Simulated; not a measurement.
Correlation energies from several functionals, in hartree. Species: Mg [Ne] 3s2; Re [Xe] 4f14 5d5 6s2. Method: non-relativistic Kohn-Sham, PBE, spin-polarised, spherical densities, point nucleus; computed with a radial shooting solver on a logarithmic mesh with Libxc functionals. Every spin shell is full or empty, so the densities are truly spherical. Functionals are evaluated on that one density, not self-consistently.

\begin{tabular}{lrr}
functional & Mg & Re \\ \hline
PW92 & -0.88764 & -7.6678 \\
VWN5 & -0.89176 & -7.7000 \\
PZ & -0.88505 & -7.6677 \\
Wigner & -0.60477 & -3.9486 \\
PBE & -0.40910 & -4.4751 \\
PBEsol & -0.48341 & -5.0207 \\
P86 & -0.46327 & -5.0398 \\
PW91 & -0.44865 & -4.8066 \\
AM05 & -0.79815 & -7.2157 \\
TPSS & -0.41362 & -4.4725 \\
revTPSS & -0.42696 & -4.5136 \\
SCAN & -0.41072 & -4.5381 \\
r2SCAN & -0.41384 & -4.5552 \\
B95 & -0.46904 & -5.5422 \\
Tao-Mo & -0.36884 & -4.3703 \\
\end{tabular}

Cost: of two timed runs behind this, the shorter took 0.14 s of wall time and the longer 0.32 s, on one thread (processor not recorded).
